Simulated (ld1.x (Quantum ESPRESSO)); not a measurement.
# Pseudopotential generation for Rb (Z = 37): ultrasoft, PW91, scalar-relativistic.

ld1.x (Quantum ESPRESSO) 7.5 input, shortened:

```
&input
   title='Rb', zed=37., rel=1, dft='PW91', iswitch=3,
   config='[Kr] 4d1 5s0 5p0'
 /
 &inputp
   pseudotype=3, tm=.true., lloc=-1, rcloc=2.80,
   nlcc=.false.,
   which_augfun='PSQ', rmatch_augfun_nc=.true.
 /
6
5S  1  0   0.00   0.00  3.05  3.70  0.0
5S  1  0   0.00   0.25  3.05  3.70  0.0
5P  2  1   0.00   0.00  2.70  3.55  0.0
5P  2  1   0.00   1.45  2.70  3.55  0.0
4D  3  2   1.00   0.00  4.00  4.66  0.0
4D  3  2   0.00   2.75  4.00  4.66  0.0
 &test
   configts(1)='4d1 5s0 5p0'
 /
```

All-electron outer shells of the reference configuration (PW91, scalar-relativistic, ld1.x):

| shell | level (eV) | outermost node (bohr) | outermost maximum (bohr) |
| --- | --- | --- | --- |
| 4s | -33.20 | 0.62 | 1.25 |
| 4p | -17.24 | 0.64 | 1.42 |
| 5s | -2.86 | 1.78 | 4.06 |
| 5p | -1.33 | 2.18 | 6.61 |
| 4d | -0.63 | 0.70 | 7.13 |

Problem. Does the generator finish with these settings?

Solution. Yes, a potential is produced.

Problem. Is the overlap operator S = 1 + Σ q|β⟩⟨β| positive definite (Bessel basis up to 400 Ry)?

Solution. No: its lowest eigenvalue is -0.871, in the s channel, so the generalised eigenproblem breaks down once the basis is large enough.

Test run stopped at test 1 of 4 (negative rho).

The ghost test of this file was not conclusive. Its overlap operator is not positive definite in a basis up to 400 Ry (lowest eigenvalue s -0.87, p -0.03), so the file is unfit for use: the generalised eigenproblem breaks down once the basis is large enough, and its test numbers describe a broken file.

The run behind this took 0.82 s (wall time) on one thread (processor not recorded).
